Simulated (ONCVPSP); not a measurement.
# Transferability test, ONCV potential for Fr (Z = 87)

```json
{
  "Element": "francium (Fr)",
  "Generator": "ONCVPSP 4.0.1",
  "Type": "optimised norm-conserving Vanderbilt (ONCV)",
  "Functional": "PBE",
  "Relativity": "scalar-relativistic",
  "Frozen core": "[Xe] 4f14 5d10",
  "Valence charge": "9",
  "Reference configuration": "6s2 6p6 7s1",
  "Partial waves": "6s+7s: rc 3.25 bohr, ncon 4, nbas 8, qcut 3.8 1/bohr, 2 projectors; 6p: rc 2.70 bohr, ncon 3, nbas 7, qcut 4.5 1/bohr, 1 projector; d scattering state at 0.38 Ha: rc 3.05 bohr, ncon 4, nbas 8, qcut 3.5 1/bohr, 3 projectors, debl 1.9 Ha; f scattering state at 0.2 Ha: rc 2.80 bohr, ncon 4, nbas 8, qcut 4 1/bohr, 3 projectors, debl 2.2 Ha",
  "Local potential": "polynomial inside 2.25 bohr (lpopt 5, dvloc0 0 Ha)",
  "Core correction": "none"
}
```

Energies are relative to the spin-unpolarised reference configuration 6s2 6p6 7s1; without spin polarisation the order of configurations can differ from experiment.

```tsv
valence configuration	charge	ΔE all-electron (eV)	error AE − PS (meV)
6s2 6p6 7s0	+1	4.035	0.0
6s2 6p6 7s0.5	+0.5	1.534	-0.1
6s2 6p6 7s0 7p1	0	1.607	+11
6s2 6p5 7s1	+1	16.277	-10
```

Note: no bound ghost flagged; GHOST(+) flagged for s at 53.4 eV.

Cost: the ONCVPSP run behind this needed 8.2 s of wall time on one thread (processor not recorded).
